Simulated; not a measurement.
O III, 6 electrons, occupied as [He] 2s2 2p2. Calculated with a radial shooting solver on a logarithmic mesh with Libxc functionals: scalar-relativistic Kohn-Sham, r2SCAN, spin-unpolarised, spherical densities, finite nucleus; meta-GGA in the generalised Kohn-Sham scheme; Fermi nuclear charge, rms radius 2.6991 fm.

Normalised radial functions P(r) = r R(r), r in bohr:

r	2s	2p
0.006275	0.0664	0.0007
0.007665	0.0802	0.0011
0.009437	0.0973	0.0016
0.01153	0.1168	0.0023
0.01408	0.1397	0.0035
0.01733	0.1674	0.0052
0.02117	0.1980	0.0076
0.02586	0.2326	0.0111
0.03158	0.2707	0.0162
0.03889	0.3132	0.0238
0.0475	0.3552	0.0343
0.05801	0.3957	0.0491
0.07142	0.4319	0.0707
0.08724	0.4555	0.0994
0.1066	0.4610	0.1379
0.1312	0.4385	0.1911
0.1602	0.3807	0.2568
0.1957	0.2796	0.3383
0.239	0.1311	0.4349
0.2943	-0.0716	0.5486
0.3595	-0.3045	0.6670
0.4391	-0.5520	0.7833
0.5406	-0.7877	0.8850
0.6603	-0.9535	0.9469
0.8064	-1.0256	0.9551
0.9929	-0.9830	0.8951
1.213	-0.8389	0.7735
1.481	-0.6310	0.6067
1.809	-0.4110	0.4236
2.228	-0.2197	0.2515
2.721	-0.0975	0.1287
3.323	-0.0340	0.0541

2s: eigenvalue -59.633 eV, 1 radial node at r = 0.275 bohr, <r> = 1.03 bohr, 90 % of the charge inside 1.61 bohr. 2p: eigenvalue -43.232 eV, 0 radial nodes, <r> = 1.01 bohr, 90 % of the charge inside 1.67 bohr.

Cost: the calculation behind this took 0.04 s of wall time on one thread (processor not recorded).
